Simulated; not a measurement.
The numbers below are computed, except where a source is named.
The actinium ion Ac27+, configuration [Kr] 4d10 4f14 5s2.

Code: a radial shooting solver on a logarithmic mesh with Libxc functionals. Model: non-relativistic Kohn-Sham, r2SCAN, spin-polarised, spherical densities, point nucleus; meta-GGA in the generalised Kohn-Sham scheme; relativity is left out, which matters for an element this heavy.

Energy parts (hartree):
part                       energy
total                 -23423.6802
kinetic                23419.8647
electron-nucleus      -53936.1195
Hartree                 7478.8296
exchange-correlation    -386.2549

Orbitals (lengths in bohr, moments of r in powers of bohr):
orbital  occ.  eigenvalue (hartree)      <r^2>
1s          2             -3475.274  0.0003860
2s          2             -620.6946   0.005938
2p          6             -600.4759   0.004366
3s          2             -173.5612    0.03588
3p          6             -163.7703    0.03280
3d         10             -145.5454    0.02491
4s          2             -61.18674     0.1603
4p          6             -56.67535     0.1610
4d         10             -48.31626     0.1599
4f         14             -36.85951     0.1495
5s          2             -29.45561     0.5747

The highest occupied level is 5s at -801.53 eV. Summed over all electrons, <r^2> = 6.684 bohr^2, which gives a Langevin (diamagnetic) susceptibility term of -5.29 x 10^-6 cm^3/mol. The density falls to 0.001 e/bohr^3 at r = 1.48 bohr.

Timing: the calculation behind this took 0.22 s on one thread (processor not recorded).
